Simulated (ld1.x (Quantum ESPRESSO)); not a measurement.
einsteinium: excitation energies, all-electron against ultrasoft

einsteinium, ultrasoft, made with ld1.x (Quantum ESPRESSO) 7.5 (PBEsol, scalar-relativistic). Core [Xe] 4f14 5d10 6s2, reference 5f10 6p6 6d1 7s2 7p0. Waves: 7s (bound): rcut 2.85, rcutus 3.40 bohr; 7s channel at 0.05 Ry: rcut 2.85, rcutus 3.40 bohr; 6p (bound): rcut 2.10, rcutus 2.45 bohr; 7p (bound, empty): rcut 2.10, rcutus 2.45 bohr; 6d (bound): rcut 2.25, rcutus 3.05 bohr; 6d channel at 0.95 Ry: rcut 2.25, rcutus 3.05 bohr; 5f (bound): rcut 1.05, rcutus 1.15 bohr; 5f channel at 1.3 Ry: rcut 1.05, rcutus 1.15 bohr. Local part: all-electron potential smoothed inside 1.80 bohr (lloc = -1). Core correction: Bessel-smoothed model core inside 0.55 bohr. Augmentation charge: PSQ, radius 1.05 bohr.

Energies are relative to the spin-unpolarised reference configuration 5f10 6p6 6d1 7s2 7p0; without spin polarisation the order of configurations can differ from experiment. Not all tests gave a result: 1 of 7 tests not solved or not reliable. Left out of the table: 5f11 6p6 6d0 7s2 7p0 (solver errors, printed error -3022 eV).

Its overlap operator is not positive definite in a basis up to 400 Ry (lowest eigenvalue p -0.07), so the file is unfit for use: the generalised eigenproblem breaks down once the basis is large enough, and its test numbers describe a broken file.

```
valence configuration  charge  ΔE all-electron (eV)  error AE − PS (meV)
 5f11 6p6 6d0 7s1 7p0      +1                 1.014                 -109
 5f11 6p6 6d0 7s0 7p0      +2                13.403                 -198
 5f12 6p6 6d0 7s0 7p0      +1                 0.904                 -295
 5f11 6p6 6d0 7s1 7p1       0                -2.310                 -117
 5f11 6p6 6d1 7s0 7p0      +1                 4.165                 -174
  5f9 6p6 6d0 7s0 7p0      +4                81.802                  -53
```

Levels in the configuration 5f11 6p6 6d0 7s0 7p0:

```tsv
level	all-electron (eV)	pseudo (eV)
5f	-19.045	-18.978
6p	-39.119	-38.950
```

Note: ghost state, extra bound levels that the all-electron valence spectrum of the same l lacks: s at -1018.2 eV (p not tested). A true bound ghost makes a file unfit for plane-wave use.

Run time: the run behind this took 3.2 s of wall time on one thread (processor not recorded).
